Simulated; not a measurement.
A set of 12 reactions (ligand exchange), with CCSD(T)/CBS values in kJ/mol:

```json
{"reaction": "`CC(=S)[SiH](F)Cl` + `C[SeH]` → `C[Se][SiH](F)Cl` + `CC=S`", "ΔE": "-60.1"}
{"reaction": "`C[SiH2][SiH](F)Cl` + `OC(F)(F)F` → `C[SiH2]OC(F)(F)F` + `F[SiH2]Cl`", "ΔE": "-100.7"}
{"reaction": "`CB/N=[CH]\\[GaH2]` + H₂S → `[SH][GaH2]` + `C=NBC`", "ΔE": "-159.7"}
{"reaction": "`[F][Sn][Cl]` + `O[SiH3]` → `[F][Sn][O][SiH3]` + HCl", "ΔE": "37.4"}
{"reaction": "`O[SiH](O)[CH2][GeH3]` + `[OH][GeH3]` → `O[SiH](O)[O][GeH3]` + `[CH3][GeH3]`", "ΔE": "-124.4"}
{"reaction": "`C[SiH](Cl)[SnH3]` + `N[SiH3]` → `[SiH3][NH][SnH3]` + `C[SiH2]Cl`", "ΔE": "17.1"}
{"reaction": "`[SiH3]N[CH2][GeH3]` + `[CH3][AlH][SH]` → `[CH3][AlH][S][GeH3]` + `CN[SiH3]`", "ΔE": "-70.0"}
{"reaction": "`N[SiH2][Ga]([F])[SiH3]` + `CCO` → `CCO[SiH2]N` + `[F][GaH][SiH3]`", "ΔE": "-102.5"}
{"reaction": "`[SiH3][O][GeH2][SiH3]` + `[SiH3]C1=CN1` → `[SiH3]C1=CN1[SiH3]` + `[OH][GeH2][SiH3]`", "ΔE": "78.4"}
{"reaction": "`C[Se][SiH](F)Cl` + `S[SiH2]Cl` → `F[SiH](Cl)S[SiH2]Cl` + `C[SeH]`", "ΔE": "0.4"}
{"reaction": "`BC(F)([SiH3])[SiH3]` + `[NH2][Al]([NH2])[F]` → `[NH2][Al]([F])[NH][SiH3]` + `BC(F)[SiH3]`", "ΔE": "-48.5"}
{"reaction": "`O=CO[SiH2][SiH3]` + `CBN` → `CBN[SiH3]` + `O=CO[SiH3]`", "ΔE": "-38.6"}
```

Calculated with an electronic-structure code (gas phase, PBE0-D4/def2-TZVP geometries, no zero-point term in ΔE). CCSD(T)/CBS is the MP2 limit (def2-TZVPP, def2-QZVPP) plus CCSD(T) − MP2 in def2-TZVPP, frozen cores. This one scheme is used for every species. DFT in def2-TZVPP. B3LYP here is the variant with VWN-RPA as its local correlation; programs differ in this. def2 core potentials past Kr. For Ga, Ge, Se, Sn outer-core shells are correlated without core-valence functions, which leaves a few kJ/mol of doubt a bond. Scalar relativity is left out up to krypton. One conformer a species, not always the lowest. Close contacts that the SMILES don't draw, and that count in the energies: H···Ga 2.00 Å in `CB/N=[CH]\[GaH2]`.

Task: Give the mean, mean absolute and largest difference (level minus CCSD(T)/CBS, kJ/mol) for: PBE-D4, r2SCAN-D4, PBE0-D4, B3LYP-D4, ωB97X-V, ωB97M-V, PBE, r2SCAN, MP2/def2-TZVPP, SCS-MP2/def2-TZVPP, CCSD(T)/def2-TZVPP, HF/def2-QZVPP, MP2/def2-QZVPP, SCS-MP2/def2-QZVPP. (Best estimate.)

Result: the program gave:
```json
{"level": "PBE-D4", "mean": "7.6", "mean absolute": "12.5", "largest": "27.5"}
{"level": "r2SCAN-D4", "mean": "0.9", "mean absolute": "4.7", "largest": "-12.0"}
{"level": "PBE0-D4", "mean": "5.2", "mean absolute": "8.8", "largest": "20.1"}
{"level": "B3LYP-D4", "mean": "-0.1", "mean absolute": "3.9", "largest": "-11.9"}
{"level": "ωB97X-V", "mean": "0.4", "mean absolute": "1.8", "largest": "3.9"}
{"level": "ωB97M-V", "mean": "-0.3", "mean absolute": "2.1", "largest": "-5.1"}
{"level": "PBE", "mean": "7.4", "mean absolute": "12.5", "largest": "25.8"}
{"level": "r2SCAN", "mean": "0.8", "mean absolute": "4.9", "largest": "-13.3"}
{"level": "MP2/def2-TZVPP", "mean": "-3.2", "mean absolute": "3.6", "largest": "-9.2"}
{"level": "SCS-MP2/def2-TZVPP", "mean": "-4.4", "mean absolute": "5.5", "largest": "-11.4"}
{"level": "CCSD(T)/def2-TZVPP", "mean": "-0.4", "mean absolute": "2.0", "largest": "4.6"}
{"level": "HF/def2-QZVPP", "mean": "-9.1", "mean absolute": "14.1", "largest": "-25.9"}
{"level": "MP2/def2-QZVPP", "mean": "-3.3", "mean absolute": "3.3", "largest": "-8.9"}
{"level": "SCS-MP2/def2-QZVPP", "mean": "-4.4", "mean absolute": "5.1", "largest": "-11.5"}
```

The largest T1 diagnostic in the set is 0.016, for `[F][Sn][O][SiH3]` (customary mark 0.02).

CCSD(T)/CBS is a level of theory with its own doubt, and the functionals carry their triple-zeta basis error, so these figures describe this set and don't rank the functionals.

Wall times of runs on species here (2 to 14 atoms): PBE-D4/def2-TZVPP single point (46 runs), 0.2 to 12 s each on 2 to 4 threads, plus one NVIDIA H100 GPU for 4 of the runs; r2SCAN-D4/def2-TZVPP single point (46 runs), 0.45 to 16 s each on 2 to 4 threads, plus one NVIDIA H100 GPU for 4 of the runs; B97M-V/def2-TZVPP single point (36 runs), 0.55 to 24 s each on 2 to 4 threads, plus one NVIDIA H100 GPU for one of the runs; MP2/def2-QZVPP single point (38 runs), 4.3 to 83 s each on 2 to 4 threads, plus one NVIDIA H100 GPU for 5 of the runs; PBE0-D4/def2-TZVP relaxation (46 runs), 0.6 s to 4.2 min each on 2 to 4 threads, plus one NVIDIA H100 GPU for 5 of the runs; PBE0-D4/def2-TZVP vibrational analysis (34 runs), 1.5 s to 8 min each on 2 to 4 threads. They ran on various AMD EPYC, Arm Neoverse and Intel Xeon processors (where recorded). Some hosts and some GPUs were shared with other jobs. The program was a development build.
